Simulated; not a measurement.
The numbers below are computed, except where a source is named.
Removal energies from the hassium ion Hs2+, [Rn] 5f14 6d5 7s1, by Delta-SCF beside the eigenvalue of the level emptied. Level of theory: scalar-relativistic Kohn-Sham, PBE, spin-polarised, spherical densities, finite nucleus; Fermi nuclear charge, rms radius of each element as measured or else 0.836 A^(1/3) + 0.57 fm (a radial shooting solver on a logarithmic mesh with Libxc functionals). Open shells are filled with parallel spins first.

removed from    final configuration  Delta-SCF (eV)  -eigenvalue (eV)
7s                    [Rn] 5f14 6d5          29.217            25.000
6d                [Rn] 5f14 6d4 7s1          29.792            24.372
5f                [Rn] 5f13 6d5 7s1          70.911            61.702
6p            [Hg] 5f14 6p5 6d5 7s1          71.091            64.593

Cost: 5 timed runs behind this took 0.46 to 0.47 s of wall time each (median 0.47 s), on one thread (processor not recorded).
